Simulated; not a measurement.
A set of 12 reactions (carbene extrusion), with CCSD(T)/CBS values in kJ/mol:

| reaction | ΔE |
| --- | --- |
| `C[O][Sc]([Cl])[Cl]` → `[CH2]` (triplet) + `[OH][Sc]([Cl])[Cl]` | 390.5 |
| `C=C(C)C(F)Cl` → `C=CC(F)Cl` + `[CH2]` (triplet) | 451.0 |
| `CC(=O)C(C(C)=O)C(C)C` → `CCC(C(C)=O)C(C)=O` + `[CH2]` (triplet) | 442.5 |
| `CCCC(C)O` → `[CH2]` (triplet) + `CCCCO` | 451.1 |
| `[CH3][Al]([SiH3])[Br]` → `[SiH3][AlH][Br]` + `[CH2]` (triplet) | 485.1 |
| `[CH3][In]([OH])[Br]` → `[CH2]` (triplet) + `[OH][InH][Br]` | 478.5 |
| `CN[CH2][SnH3]` → `[CH2]` (triplet) + `C[NH][SnH3]` | 393.8 |
| `CC(C)(F)F` → `CC(F)F` + `[CH2]` (triplet) | 462.3 |
| `OCC[AsH2]` → `[CH2]` (triplet) + `OC[AsH2]` | 451.9 |
| `CC(=C=O)CCl` → `CC(Cl)=C=O` + `[CH2]` (triplet) | 465.7 |
| `C[O][Sn]([O]C)([O]C)[O]C` → `[CH2]` (triplet) + `C[O][Sn]([OH])([O]C)[O]C` | 373.6 |
| `C[BH][GaH][CH3]` → `[BH2][GaH][CH3]` + `[CH2]` (triplet) | 481.5 |

Isolated molecules relaxed with PBE0-D4/def2-TZVP; ΔE leaves out vibrations. CCSD(T)/CBS is the MP2 limit (def2-TZVPP, def2-QZVPP) plus CCSD(T) − MP2 in def2-TZVPP, frozen cores. This one scheme is used for every species. Functionals use def2-TZVPP. Triplets are unrestricted, without spin–orbit coupling. Elements past krypton have def2 core potentials. For As, Br, Ga, In, Sc, Sn outer-core shells are correlated without core-valence functions, which leaves a few kJ/mol of doubt a bond. Scalar relativity is left out up to krypton. Each species was taken in one conformer, which may not be the lowest.

Problem. Give the mean, mean absolute and largest difference (level minus CCSD(T)/CBS, kJ/mol) for: PBE-D4, r2SCAN-D4, ωB97X-V, ωB97M-V, B2PLYP, PBE, r2SCAN, PBE0, SCS-MP2/def2-TZVPP, CCSD/def2-TZVPP, CCSD(T)/def2-TZVPP, SCS-MP2/def2-QZVPP, HF/CBS(def2), MP2/CBS(def2). (An estimate is asked.)

Solution. Computed: 
```json
{"level": "PBE-D4", "mean": "6.0", "mean absolute": "6.1", "largest": "11.8"}
{"level": "r2SCAN-D4", "mean": "-22.1", "mean absolute": "22.1", "largest": "-27.1"}
{"level": "ωB97X-V", "mean": "9.7", "mean absolute": "9.7", "largest": "14.7"}
{"level": "ωB97M-V", "mean": "2.0", "mean absolute": "2.6", "largest": "4.6"}
{"level": "B2PLYP", "mean": "-10.4", "mean absolute": "10.4", "largest": "-15.5"}
{"level": "PBE", "mean": "-0.8", "mean absolute": "4.5", "largest": "-8.6"}
{"level": "r2SCAN", "mean": "-24.1", "mean absolute": "24.1", "largest": "-29.1"}
{"level": "PBE0", "mean": "-8.9", "mean absolute": "8.9", "largest": "-15.2"}
{"level": "SCS-MP2/def2-TZVPP", "mean": "1.7", "mean absolute": "2.0", "largest": "4.0"}
{"level": "CCSD/def2-TZVPP", "mean": "-22.9", "mean absolute": "22.9", "largest": "-25.2"}
{"level": "CCSD(T)/def2-TZVPP", "mean": "-11.1", "mean absolute": "11.1", "largest": "-12.7"}
{"level": "SCS-MP2/def2-QZVPP", "mean": "9.4", "mean absolute": "9.4", "largest": "11.1"}
{"level": "HF/CBS(def2)", "mean": "-150.3", "mean absolute": "150.3", "largest": "-158.4"}
{"level": "MP2/CBS(def2)", "mean": "13.4", "mean absolute": "13.4", "largest": "18.7"}
```

The largest T1 diagnostic in the set is 0.015, for `C[O][Sc]([Cl])[Cl]` (customary mark 0.02).

CCSD(T)/CBS is a level of theory with its own doubt, and the functionals carry their triple-zeta basis error, so these figures describe this set and don't rank the functionals.

Wall-clock times of runs on species here (3 to 24 atoms): PBE-D4/def2-TZVPP single point (25 runs), 0.5 to 15 s each on 2 to 5 threads, plus one NVIDIA H100 GPU for 5 of the runs; r2SCAN-D4/def2-TZVPP single point (25 runs), 0.91 to 12 s each on 2 to 5 threads, plus one NVIDIA H100 GPU for 5 of the runs; B97M-V/def2-TZVPP single point (19 runs), 1.1 to 16 s each on 2 to 5 threads, plus one NVIDIA H100 GPU for 4 of the runs; CCSD(T)/def2-QZVPP single point (2 runs), 5.5 to 20 s each on 2 threads, plus one NVIDIA H100 GPU for one of the runs; PBE0-D4/def2-TZVP relaxation (25 runs), 2.4 to 57 s each on 2 to 5 threads, plus one NVIDIA H100 GPU for 6 of the runs; PBE0-D4/def2-TZVP vibrational analysis (15 runs), 1.9 s to 3.7 min each on 2 to 4 threads, plus one NVIDIA H100 GPU for one of the runs. They ran on various AMD EPYC and Arm Neoverse processors (where recorded). Some hosts and some GPUs were shared, so the times are rough. The program was a development build.
